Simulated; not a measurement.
## Molecular dynamics of Na$_{16}$C

Input:

```yaml
crystal:
  lattice:
    - [8.46, 0.0, 0.0]
    - [0.0, 8.46, 0.0]
    - [0.0, 0.0, 8.46]
  atoms:
    - { symbol: Na, position: [7.4e-06, 0.03678195, 0.03052389] }
    - { symbol: Na, position: [0.50018245, 0.0301107, -0.03777539] }
    - { symbol: Na, position: [4.42e-05, 0.46289681, 0.03046216] }
    - { symbol: Na, position: [-0.00060288, -0.03307692, 0.45911764] }
    - { symbol: Na, position: [0.2832615, 0.24965225, 0.29049413] }
    - { symbol: Na, position: [0.49995493, 0.46789669, -0.03671057] }
    - { symbol: Na, position: [0.49988676, -0.05097131, 0.58325747] }
    - { symbol: Na, position: [0.71659353, 0.2496175, 0.2908398] }
    - { symbol: Na, position: [-0.00056722, 0.53298493, 0.45933602] }
    - { symbol: Na, position: [0.29988641, 0.74985117, 0.16689987] }
    - { symbol: Na, position: [0.212932, 0.2500393, 0.71971012] }
    - { symbol: Na, position: [0.49980496, 0.55057498, 0.58361614] }
    - { symbol: Na, position: [0.69942735, 0.74993249, 0.16757119] }
    - { symbol: Na, position: [0.78655125, 0.25000252, 0.71962428] }
    - { symbol: Na, position: [0.2160809, 0.74992514, 0.78640826] }
    - { symbol: Na, position: [0.78070184, 0.75015065, 0.78822096] }
    - { symbol: C, position: [0.4998843, 0.74993062, 0.87321422] }
basis:
  ecutwfc: 420.0
kpoints:
  mp_grid: { grid: [2, 2, 2] }
hamiltonian:
  xc: pbe
  dispersion: d3bj
scf:
  occupations: { method: fermi_dirac, width: 0.1 }
  lower_state_search: "off"
md:
  timestep: 1
  n_steps: 120
  ensemble: nvt_langevin
  temperature: 1500.0
  initial_velocities: maxwell_boltzmann
  seed: 959226
  friction: 0.05
```

Launched with:

```bash
$ dft run input.yaml --threads 2 --pin off --max-ram 5120MiB --backend cpu --events-out ev --progress --plain --runs-dir out
```

It starts from a partly relaxed structure (largest force component 0.06 eV/Å).

Output, in part (one step line in 2):

```
md step     0: t =     0.00 fs  T =  1411.8 K  F+E_penalty+E_count = -24032.12323003 eV  E_kin = 3.102240 eV  (9 SCF iters)
md step     2: t =     2.00 fs  T =  1495.7 K  F+E_penalty+E_count = -24032.11912912 eV  E_kin = 3.286741 eV  (7 SCF iters)
md step     4: t =     4.00 fs  T =  1765.6 K  F+E_penalty+E_count = -24032.10226180 eV  E_kin = 3.879764 eV  (8 SCF iters)
md step     6: t =     6.00 fs  T =  1713.1 K  F+E_penalty+E_count = -24032.07352533 eV  E_kin = 3.764388 eV  (6 SCF iters)
md step     8: t =     8.00 fs  T =  1700.1 K  F+E_penalty+E_count = -24032.03369125 eV  E_kin = 3.735764 eV  (6 SCF iters)
md step    10: t =    10.00 fs  T =  1230.8 K  F+E_penalty+E_count = -24031.99006705 eV  E_kin = 2.704534 eV  (7 SCF iters)
md step    12: t =    12.00 fs  T =  1326.6 K  F+E_penalty+E_count = -24031.94871959 eV  E_kin = 2.915099 eV  (6 SCF iters)
md step    14: t =    14.00 fs  T =  1286.8 K  F+E_penalty+E_count = -24031.90236130 eV  E_kin = 2.827667 eV  (6 SCF iters)
md step    16: t =    16.00 fs  T =  1575.9 K  F+E_penalty+E_count = -24031.86063504 eV  E_kin = 3.462920 eV  (6 SCF iters)
md step    18: t =    18.00 fs  T =  1736.4 K  F+E_penalty+E_count = -24031.81662371 eV  E_kin = 3.815647 eV  (6 SCF iters)
md step    20: t =    20.00 fs  T =  1662.4 K  F+E_penalty+E_count = -24031.77100726 eV  E_kin = 3.652996 eV  (7 SCF iters)
md step    22: t =    22.00 fs  T =  1841.7 K  F+E_penalty+E_count = -24031.71993087 eV  E_kin = 4.046957 eV  (6 SCF iters)
md step    24: t =    24.00 fs  T =  1824.4 K  F+E_penalty+E_count = -24031.66627402 eV  E_kin = 4.008879 eV  (6 SCF iters)
md step    26: t =    26.00 fs  T =  1501.5 K  F+E_penalty+E_count = -24031.60891961 eV  E_kin = 3.299528 eV  (6 SCF iters)
md step    28: t =    28.00 fs  T =  1161.7 K  F+E_penalty+E_count = -24031.55421382 eV  E_kin = 2.552738 eV  (6 SCF iters)
md step    30: t =    30.00 fs  T =  1025.7 K  F+E_penalty+E_count = -24031.50397777 eV  E_kin = 2.253896 eV  (7 SCF iters)
md step    32: t =    32.00 fs  T =  1018.7 K  F+E_penalty+E_count = -24031.45038372 eV  E_kin = 2.238450 eV  (6 SCF iters)
md step    34: t =    34.00 fs  T =   952.7 K  F+E_penalty+E_count = -24031.39855708 eV  E_kin = 2.093573 eV  (6 SCF iters)
md step    36: t =    36.00 fs  T =  1002.5 K  F+E_penalty+E_count = -24031.35961913 eV  E_kin = 2.202926 eV  (6 SCF iters)
md step    38: t =    38.00 fs  T =   885.4 K  F+E_penalty+E_count = -24031.31927092 eV  E_kin = 1.945675 eV  (6 SCF iters)
md step    40: t =    40.00 fs  T =   986.2 K  F+E_penalty+E_count = -24031.26120210 eV  E_kin = 2.167135 eV  (7 SCF iters)
md step    42: t =    42.00 fs  T =  1088.5 K  F+E_penalty+E_count = -24031.19946281 eV  E_kin = 2.391974 eV  (6 SCF iters)
md step    44: t =    44.00 fs  T =  1087.6 K  F+E_penalty+E_count = -24031.14944691 eV  E_kin = 2.389958 eV  (7 SCF iters)
md step    46: t =    46.00 fs  T =  1248.8 K  F+E_penalty+E_count = -24031.10922459 eV  E_kin = 2.744177 eV  (6 SCF iters)
md step    48: t =    48.00 fs  T =  1206.4 K  F+E_penalty+E_count = -24031.06196721 eV  E_kin = 2.650884 eV  (6 SCF iters)
md step    50: t =    50.00 fs  T =  1106.9 K  F+E_penalty+E_count = -24031.00639452 eV  E_kin = 2.432249 eV  (7 SCF iters)
md step    52: t =    52.00 fs  T =  1163.1 K  F+E_penalty+E_count = -24030.93676239 eV  E_kin = 2.555923 eV  (6 SCF iters)
md step    54: t =    54.00 fs  T =  1052.4 K  F+E_penalty+E_count = -24030.87513220 eV  E_kin = 2.312471 eV  (6 SCF iters)
md step    56: t =    56.00 fs  T =  1040.7 K  F+E_penalty+E_count = -24030.83570080 eV  E_kin = 2.286846 eV  (6 SCF iters)
md step    58: t =    58.00 fs  T =  1173.1 K  F+E_penalty+E_count = -24030.81253038 eV  E_kin = 2.577819 eV  (6 SCF iters)
md step    60: t =    60.00 fs  T =  1088.5 K  F+E_penalty+E_count = -24030.80150380 eV  E_kin = 2.391901 eV  (8 SCF iters)
md step    62: t =    62.00 fs  T =   983.9 K  F+E_penalty+E_count = -24030.79301841 eV  E_kin = 2.162137 eV  (6 SCF iters)
md step    64: t =    64.00 fs  T =  1101.8 K  F+E_penalty+E_count = -24030.79031718 eV  E_kin = 2.421139 eV  (5 SCF iters)
md step    66: t =    66.00 fs  T =  1149.4 K  F+E_penalty+E_count = -24030.79378587 eV  E_kin = 2.525644 eV  (7 SCF iters)
md step    68: t =    68.00 fs  T =  1151.5 K  F+E_penalty+E_count = -24030.78721877 eV  E_kin = 2.530438 eV  (6 SCF iters)
md step    70: t =    70.00 fs  T =  1088.1 K  F+E_penalty+E_count = -24030.76436882 eV  E_kin = 2.390930 eV  (7 SCF iters)
md step    72: t =    72.00 fs  T =  1298.1 K  F+E_penalty+E_count = -24030.73972529 eV  E_kin = 2.852455 eV  (6 SCF iters)
md step    74: t =    74.00 fs  T =  1480.4 K  F+E_penalty+E_count = -24030.73124247 eV  E_kin = 3.253132 eV  (6 SCF iters)
md step    76: t =    76.00 fs  T =  1422.2 K  F+E_penalty+E_count = -24030.72829965 eV  E_kin = 3.125108 eV  (6 SCF iters)
md step    78: t =    78.00 fs  T =  1558.3 K  F+E_penalty+E_count = -24030.71152691 eV  E_kin = 3.424179 eV  (6 SCF iters)
md step    80: t =    80.00 fs  T =  1390.3 K  F+E_penalty+E_count = -24030.67026289 eV  E_kin = 3.055078 eV  (7 SCF iters)
md step    82: t =    82.00 fs  T =  1556.1 K  F+E_penalty+E_count = -24030.61241183 eV  E_kin = 3.419427 eV  (6 SCF iters)
md step    84: t =    84.00 fs  T =  1515.2 K  F+E_penalty+E_count = -24030.55832469 eV  E_kin = 3.329623 eV  (6 SCF iters)
md step    86: t =    86.00 fs  T =  1372.0 K  F+E_penalty+E_count = -24030.51319944 eV  E_kin = 3.014841 eV  (6 SCF iters)
md step    88: t =    88.00 fs  T =  1711.4 K  F+E_penalty+E_count = -24030.47291017 eV  E_kin = 3.760596 eV  (6 SCF iters)
md step    90: t =    90.00 fs  T =  1826.6 K  F+E_penalty+E_count = -24030.43665685 eV  E_kin = 4.013732 eV  (7 SCF iters)
md step    92: t =    92.00 fs  T =  1728.6 K  F+E_penalty+E_count = -24030.40896327 eV  E_kin = 3.798456 eV  (6 SCF iters)
md step    94: t =    94.00 fs  T =  1874.9 K  F+E_penalty+E_count = -24030.40304381 eV  E_kin = 4.119840 eV  (6 SCF iters)
md step    96: t =    96.00 fs  T =  1825.0 K  F+E_penalty+E_count = -24030.41819056 eV  E_kin = 4.010226 eV  (6 SCF iters)
md step    98: t =    98.00 fs  T =  1532.6 K  F+E_penalty+E_count = -24030.42472973 eV  E_kin = 3.367714 eV  (6 SCF iters)
md step   100: t =   100.00 fs  T =  1244.2 K  F+E_penalty+E_count = -24030.42683593 eV  E_kin = 2.733952 eV  (7 SCF iters)
md step   102: t =   102.00 fs  T =  1253.2 K  F+E_penalty+E_count = -24030.40690742 eV  E_kin = 2.753723 eV  (6 SCF iters)
md step   104: t =   104.00 fs  T =  1094.1 K  F+E_penalty+E_count = -24030.37880916 eV  E_kin = 2.404142 eV  (6 SCF iters)
md step   106: t =   106.00 fs  T =  1024.4 K  F+E_penalty+E_count = -24030.36876512 eV  E_kin = 2.251009 eV  (6 SCF iters)
md step   108: t =   108.00 fs  T =   977.7 K  F+E_penalty+E_count = -24030.36538472 eV  E_kin = 2.148351 eV  (6 SCF iters)
md step   110: t =   110.00 fs  T =   966.4 K  F+E_penalty+E_count = -24030.36119891 eV  E_kin = 2.123594 eV  (7 SCF iters)
md step   112: t =   112.00 fs  T =  1037.2 K  F+E_penalty+E_count = -24030.34606897 eV  E_kin = 2.279092 eV  (5 SCF iters)
md step   114: t =   114.00 fs  T =  1018.3 K  F+E_penalty+E_count = -24030.34504737 eV  E_kin = 2.237638 eV  (6 SCF iters)
md step   116: t =   116.00 fs  T =  1039.9 K  F+E_penalty+E_count = -24030.34351493 eV  E_kin = 2.285098 eV  (6 SCF iters)
md step   118: t =   118.00 fs  T =  1394.3 K  F+E_penalty+E_count = -24030.32072691 eV  E_kin = 3.063774 eV  (5 SCF iters)
md step   120: t =   120.00 fs  T =  1355.1 K  F+E_penalty+E_count = -24030.29544536 eV  E_kin = 2.977741 eV  (7 SCF iters)
```

All steps were run. The mean temperature of the second half is 12 % below the set value. A run of 0.12 ps of so small a system gives no equilibrium averages. Limits of this set-up: coarse k mesh, a small cell, in which the defect meets its images, a typed lattice constant that wasn't relaxed here.

Mean squared displacements from the first frame to the last, about the centre of mass: Na 0.38 Å², C 0.06 Å².

Last frame:

```xyz
17
Lattice="8.4600 0.0000 0.0000 0.0000 8.4600 0.0000 0.0000 0.0000 8.4600" Properties=species:S:1:pos:R:3
Na -0.087 0.652 0.215
Na 4.152 0.243 -0.164
Na 0.636 4.077 0.236
Na 0.559 -0.279 4.546
Na 2.806 1.933 1.792
Na 3.970 4.015 -0.121
Na 4.196 -1.116 4.933
Na 5.894 1.721 2.396
Na 0.692 4.612 4.415
Na 2.593 6.351 1.098
Na 2.237 2.567 6.059
Na 4.433 4.246 4.433
Na 6.040 6.075 1.848
Na 6.188 2.019 6.218
Na 1.818 7.495 6.847
Na 6.796 6.387 6.979
C 4.150 6.356 7.555
```

Run time: 20 min on 2 threads of Intel(R) Xeon(R) Platinum 8175M CPU @ 2.50GHz (Skylake/Cascade Lake), with other jobs on the host, peak memory 1.3 GiB.
